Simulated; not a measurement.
**Energy profile**

The step: CH₄AlBrO ([CH3][Al]([OH])[Br]) + H₂ → CH₅AlO ([CH3][AlH][OH]) + HBr (still joined by a long Al–Br bond); bonds formed: Al1–H6, Br2–H5; bonds broken: H5–H6; bonds weakened to dative contacts: Al1–Br2 (atoms numbered as in the saddle structure below).

```
10
angstrom
Al -0.2589 -0.2862 -0.3429
Br 0.1216 2.5264 -0.8591
C 0.7424 -0.5385 1.2945
O -1.9342 -0.5463 -0.3827
H 0.4784 1.3090 -1.6400
H 0.4955 -0.2040 -1.7869
H 1.7046 -0.0222 1.2622
H 0.1811 -0.1635 2.1542
H 0.9405 -1.6004 1.4694
H -2.4712 -0.4742 -1.1687
```

Electronic energies by CCSD(T) at an estimated basis limit (MP2 extrapolated from triple and quadruple zeta, plus CCSD(T) − MP2 in triple zeta), on PBE0-D4/def2-TZVP structures; CH6AlBrO, closed shell; no counterpoise correction. Program: an electronic-structure code. Basis: def2-TZVPP and def2-QZVPP. Cores are frozen in the correlated methods. Filled d shells of the heavier atoms are correlated. The def2 sets are not built for correlating such inner shells, so the correlated values are less sure here. Extrapolation: Hartree–Fock as exp(−7.88 √X), correlation as X^−2.97.

Task: Give the profile in kJ/mol, counted from the separated reactants. (An estimate is asked for; the value comes from the calculation.)

Result: The calculation gives:
```json
{"point": "separated: CH4AlBrO (linked as [CH3][Al]([OH])[Br]; Al1, Br2, C3, O4, H7, H8, H9, H10; singlet) + H2 (H5, H6; singlet)", "kJ/mol": "0.0"}
{"point": "start structure", "kJ/mol": "-6.2"}
{"point": "saddle", "kJ/mol": "151.0"}
{"point": "end structure", "kJ/mol": "135.8"}
{"point": "separated: CH5AlO (linked as [CH3][AlH][OH]; Al1, C3, O4, H6, H7, H8, H9, H10; singlet) + HBr (Br2, H5; singlet)", "kJ/mol": "156.9"}
```

No T1 diagnostic of these runs exceeds 0.012.

For scale, one of the runs: CCSD(T)/def2-TZVPP, 236 basis functions, launched by `dft run in.yaml --threads 8 --pin off --events-out ev --progress --plain --max-ram 19148MiB`. Hardware: 8 CPU threads of an Arm Neoverse V1, shared host. Wall time 85 s; peak host memory 4.3 GiB.
